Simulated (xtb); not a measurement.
xtb input:

```bash
xtb mol.xyz --gfn 1 --sp --chrg -1 --uhf 0
```
mol.xyz:
```
17

C      2.46003528     0.22083630     0.97021291
C      1.24232539     0.60964340     0.13191540
C      0.52992340    -0.59620046    -0.51834437
C     -0.74866533    -0.28121610    -1.22391995
C     -1.92437651    -0.01951273    -0.53228178
C     -2.19396127     0.01407411     0.83211334
H      2.95151029     1.08923159     1.42163885
H      2.17107936    -0.45562581     1.78050744
H      3.20563116    -0.30425582     0.36195226
H      0.51318065     1.13787097     0.75139385
H      1.54048800     1.30634736    -0.65927618
H      0.34433795    -1.32573213     0.29297813
H      1.24589925    -1.07997913    -1.20088047
H     -0.73845793    -0.21221139    -2.30622383
H     -2.78674860     0.19311837    -1.17173343
H     -3.20771265     0.14395823     1.19236106
H     -1.43089339    -0.17846956     1.57910918
```

Which total energy does the run end on?

-18.76905 Eh (GFN1-xTB).
